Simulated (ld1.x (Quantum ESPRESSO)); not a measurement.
# phosphorus: TM pseudisation with LDA (PZ), non-relativistic reference atom.

ld1.x (Quantum ESPRESSO) 7.5 input, shortened:

```
&input
   title='P', zed=15., rel=0, dft='PZ', iswitch=3,
   config='[Ne] 3s2 3p3'
 /
 &inputp
   pseudotype=2, tm=.true., lloc=1,
   nlcc=.true.
 /
2
2S  1  0   2.00   0.00  0.75  0.75  0.0
2P  2  1   6.00   0.00  0.45  0.45  0.0
 &test
   configts(1)='2s2 2p6 3s2 3p3'
 /
```

Occupied shells without a wave of their own: 3p, 3s. They enter only through the test configuration that unscreens the potential, and ld1.x also counts them in the model core charge.

All-electron outer shells of the reference configuration (LDA (PZ), non-relativistic, ld1.x):

```json
{"shell": "1s", "level (eV)": "-2069.76", "outermost node (bohr)": "–", "outermost maximum (bohr)": "0.07"}
{"shell": "2s", "level (eV)": "-172.22", "outermost node (bohr)": "0.14", "outermost maximum (bohr)": "0.42"}
{"shell": "2p", "level (eV)": "-124.53", "outermost node (bohr)": "–", "outermost maximum (bohr)": "0.36"}
{"shell": "3s", "level (eV)": "-13.95", "outermost node (bohr)": "0.66", "outermost maximum (bohr)": "1.58"}
{"shell": "3p", "level (eV)": "-5.61", "outermost node (bohr)": "0.64", "outermost maximum (bohr)": "1.83"}
```

Task: Does the generator finish with these settings?

Result: Yes, a potential is produced.

Task: Tests: 2s2 2p6 3s2 3p2; 2s2 2p6 3s2 3p1; 2s2 2p6 3s2 3p0; 2s1 2p6 3s2 3p3; 2s2 2p5 3s2 3p3; 2s2 2p6 3s1 3p0; 2s2 2p6 3s1 3p3. Which has the largest error in its energy relative to the reference configuration, and how large is it?

Result: 2s2 2p6 3s1 3p0, with -3039 meV (all-electron minus pseudo) on +111.06 eV.

A Bessel basis up to 400 Ry misses an occupied level by 0.08 Ry, so cutoffs and ghosts were not judged. ld1.x takes every shell without a wave as core, so the model core holds the 3p, 3s electrons as well and exchange and correlation see them twice. This cancels in the reference configuration, but the file is broken for other ones, and its errors say nothing about a proper core correction.

Run time: the calculation behind this took 2.2 s of wall time on one thread (processor not recorded).
